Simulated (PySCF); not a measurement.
Computed structure and properties of Fr2F2

System: Fr2F2 (singlet); start: template (D2h). Method: PySCF 2.14.0, RKS r2SCAN, Fr CRENBL with ECP78, F def2-SVP; non-relativistic Hamiltonian with scalar-relativistic core potentials where named; density fitting; no spin-orbit coupling.

Input of the relaxation:

```python
mol = gto.M(atom='''
Fr     0.00000     0.00000     2.32560
Fr    -0.00000    -0.00000    -2.32560
F      1.98880    -0.00000    -0.00000
F     -1.98880     0.00000     0.00000''',
    basis={'Fr': 'CRENBL', 'F': 'def2-SVP'},
    ecp={'Fr': 'CRENBL'},
    charge=0, spin=0)
mf = dft.RKS(mol, xc='R2SCAN')
mf.grids.atom_grid = (50, 194)
mf = mf.density_fit()  # fitting sets: Fr AutoAux, F def2-universal-JKFIT
mf.conv_tol = 1e-08; mf.max_cycle = 55
mf.kernel(dm0)  # dm0: converged density of the start geometry
# quasi-Newton relaxation in Cartesian coordinates to a largest gradient under 0.00045 Eh/bohr, steps kept in the point group
```

Run from Python with OMP_NUM_THREADS=2; the lines above give its settings. Where DIIS fails, smearing, a level shift and second-order steps follow.
It took 100 s on 2 threads of Arm Neoverse V1, with other jobs on the host, from the converged density of the start.

Course of the relaxation:

| step | energy above end (eV) | largest force component within the symmetry (eV/Å) |
| --- | --- | --- |
| 0 | 1.0373 | 1.408 |
| 1 | 0.8149 | 1.361 |
| 2 | 0.0813 | 0.693 |
| 3 | 0.0341 | 0.472 |
| 4 | -0.0046 | 0.128 |
| 5 | -0.0043 | 0.064 |
| 6 | -0.0035 | 0.042 |
| 7 | -0.0030 | 0.035 |
| 8 | -0.0026 | 0.029 |
| 9 | -0.0021 | 0.024 |
| 10 | -0.0016 | 0.019 |
| 11 | -0.0011 | 0.014 |
| 12 | -0.0006 | 0.009 |
| 13 | -0.0002 | 0.006 |
| 14 | 0.0000 | 0.004 |

Relaxed geometry (D2h):

```xyz
4

Fr    0.0000    0.0000    2.0909
Fr    0.0000    0.0000   -2.0909
F     1.5960    0.0000    0.0000
F    -1.5960    0.0000    0.0000
```

```csv
contact,Å
Fr1–F3 (F),2.630
Fr1–F4 (F),2.630
```

On the finer grid (75, 302):

The HOMO is -5.18 eV, the LUMO is -0.38 eV and the dipole about the centre of mass is 0.00 D. The set of Mulliken populations of Fr1 outside the core potential is s 2.19, p 5.95, d 0.28 and the D3(BJ) dispersion energy (not in the energies) is -0.013 eV.

| atom | Mulliken (e) | Löwdin (e) | spin (e) |
| --- | --- | --- | --- |
| Fr1 | 0.58 | 0.46 | 0.00 |
| Fr2 | 0.58 | 0.46 | 0.00 |
| F3 | -0.58 | -0.46 | 0.00 |
| F4 | -0.58 | -0.46 | 0.00 |

No frequency check is given for this geometry.

Taking off one F (charge -1, singlet; the rest: singlet) in vacuum, both parts rigid, costs 7.92 eV; the small basis without counterpoise inflates it. Most of it is the attraction of opposite charges; other ways to part are cheaper, and one spin state was tried for the rest.

Rigid scan of F along the line from its metal:

(distance to F3 (Å), energy (eV)): (2.33, 0.285), (2.43, 0.106), (2.53, 0.020), (2.63, 0.000), (2.73, 0.024), (2.83, 0.074), (3.03, 0.210), (3.33, 0.438), (3.73, 0.758), (4.23, 1.136)

One start shape was tried, so this needn't be the lowest isomer.
